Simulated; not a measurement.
The gradient vanishes at this geometry of SbF2Cl.

```xyz
4

Sb    -0.5608     0.0000    -0.1239
Cl    -0.3905     0.0000     2.3074
F     -0.3646     0.0000    -2.0677
F      1.3161     0.0000    -0.1157
```
Charge 0, spin multiplicity 1.

Question: A frequency calculation with PBE0/def2-TZVP with def2 ECPs, restricted follows. What does it show?

Answer: First-order saddle, 162i cm⁻¹. Harmonic wavenumbers (cm⁻¹): 162i, 141, 275, 314, 555, 663. The lowest imaginary mode moves mainly F3. Stepping along it and relaxing lowers the energy by 151.4 kJ/mol: the bonds are kept, in a shape that is pyramidal, angles summing to 287° (that point against this one: Cl–Sb 2.32 against 2.44 Å; F–Sb 1.89 against 1.88/1.95 Å; sorted bond angles differing by up to 74°), and the point group is then Cs (minimum).
